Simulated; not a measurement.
Eight cases of atomisation energy of first-row species (electronic energies, kcal/mol), geometries: B3LYP-D3(BJ)/def2-TZVP. Functionals by the program in def2-TZVPD; columns hold the difference against the high level (AFQMC by cisd_afqmc): A = CCSD(T)/CBS(cc-pVQZ,cc-pV5Z) + [CCSDT(Q) - CCSD(T)]/cc-pVTZ + [CCSDTQ - CCSDT(Q)]/cc-pVDZ + core + X2C; B = CCSD(T)/CBS(cc-pVQZ,cc-pV5Z) + [CCSDT(Q) - CCSD(T)]/cc-pVTZ + core + X2C; C = CCSD(T)/CBS(cc-pVTZ,cc-pVQZ) + [CCSDT(Q) - CCSD(T)]/cc-pVDZ + core + X2C; D = CCSD(T)/CBS(def2-TZVPP,def2-QZVPP) + [CCSDT(Q) - CCSD(T)]/def2-QZVPP + [CCSDTQ - CCSDT(Q)]/def2-SVP. The cases were drawn at random from those of this class that have a high level and all functionals, leaving out states under which another spin lies or may lie. Left out are anions, K, Ca, elements past Kr, ionisation of Li, Na and Mg, pi-pi* triplets of linear molecules and other triplets made from a closed-shell parent. Runs that doubt their state, and full CI more than 15 mEh from coupled cluster, are set aside; a case stays where another high level and all functionals remain. AFQMC serves as high level only in triple zeta or larger, with a steady walk, a bar under 0.8 kcal/mol and agreement with other high levels or trials where they ran; where none ran, an unstable determinant or (outside 3d species) a high T1 diagnostic also bars it, so strongly correlated cases are thinned. No case was kept or dropped by the size of a functional's miss. Each difference is the functional minus the high level; affinities count positive where energy is released, gaps as the second state minus the first. UHF or UKS for unpaired electrons; spin-orbit terms are left out. Correlated methods leave the cores frozen. Rows without X2C or -DK are non-relativistic. CBS(X,Y): correlation extrapolated as X^-3, Hartree-Fock from the larger set (Q,5: extrapolated as (X+1)exp(-9√X)). A bracket is a step between two methods taken in the basis named. The functionals are non-relativistic, so their misses hold any scalar relativity. '+ core + X2C': CCSD(T) terms for core correlation (cc-pwCVTZ) and scalar relativity (cc-pVTZ-DK). Where a partner has so few electrons that a lower coupled-cluster level is exact, that level stands in.

| case | level | value | PBE | wB97M-V | PBE0 |
|---|---|---|---|---|---|
| CH4BO (SMILES [BH]OC, doublet) | C | 607.9 | 13.2 | 0.4 | 1.4 |
| CH3BF (SMILES [CH2]BF, doublet) | C | 549.5 | 10.2 | 1.6 | 2.3 |
| C3H5N (prop-2-yn-1-amine, SMILES C#CCN) | C | 870.4 | 22.2 | 0.0 | 1.4 |
| CH5B (methylborane, SMILES BC) | A | 588.2 | 2.9 | 2.5 | 0.4 |
| C3H4O (SMILES C1=COC1) | C | 800.2 | 26.3 | 0.1 | 4.5 |
| CH3BO (SMILES B.[C-]#[O+]) | B | 566.8 | 20.5 | 4.1 | 3.0 |
| CH4BF (SMILES CBF) | C | 653.5 | 6.6 | 0.5 | -1.7 |
| CH3Li (SMILES [Li][CH3]) | D | 356.2 | 0.2 | 2.2 | -4.2 |

Over these rows, PBE: mean +12.8, mean absolute 12.8, median absolute 11.7, largest +26.3; wB97M-V: mean +1.4, mean absolute 1.4, median absolute 1.1, largest +4.1; PBE0: mean +0.9, mean absolute 2.4, median absolute 2.0, largest +4.5 kcal/mol. PBE lies above in 8 and below in 0 of the eight.
